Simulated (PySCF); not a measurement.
# Building multiplets from coupling constants

Cartesian coordinates in Å; atom numbers follow the order of the lines, from 1:
```xyz
8

Be    0.0017    0.0018    0.0635
C    -0.0060   -0.0180    1.7345
H    -0.8468    0.5616    2.1559
H     0.9172    0.4092    2.1649
H    -0.0967   -1.0420    2.1389
C     0.0052    0.0159   -1.5788
C     0.0108    0.0303   -2.8012
H     0.0147    0.0412   -3.8776
```

Computational details: geometry: PBE0-D3(BJ)/def2-SVP, spin–spin couplings from B3LYP/pcJ-1, GIAO PBE0/pcSseg-1 shieldings, in PySCF 2.14.0 with density-fitted response routines (no relativistic terms, equivalent nuclei averaged, a single conformation, gas phase).

δ = σ(ref) − σ, references computed at the same level: $^{13}$C vs TMS.

Spectrometer: 500 MHz for $^{1}$H. First-order analysis; couplings under 1 Hz (under 4 Hz in carbon signals) are ignored, and nearly equal couplings are merged; the smaller ones broaden or split the lines further.

Q: What pattern does C7 show in the proton-coupled $^{13}$C spectrum?

A: A doublet at δ 98.1: 254.2 Hz to H8 (1 × $^{1}$H, 1 bond away). Lines in Hz from the centre (relative intensity): +127.1 (1), -127.1 (1). The outer lines are 254.2 Hz apart, the sum of the couplings kept, or 2.022 ppm at this field.

Q: What pattern does C2 show in the proton-coupled $^{13}$C spectrum?

A: A quartet at δ -13.4: 121.6 Hz to H3/H4/H5 (3 × $^{1}$H, 1 bond away). Lines in Hz from the centre (relative intensity): +182.4 (1), +60.8 (3), -60.8 (3), -182.4 (1). The outer lines are 364.8 Hz apart, the sum of the couplings kept, or 2.902 ppm at this field.

Wall time of the runs with 8 atoms in the input: PBE0/pcSseg-1 NMR shielding, 3.6 s; B3LYP/pcJ-1 indirect spin-spin coupling, 8.2 s. They ran on one thread (processor not recorded). This isn't a like-for-like benchmark.
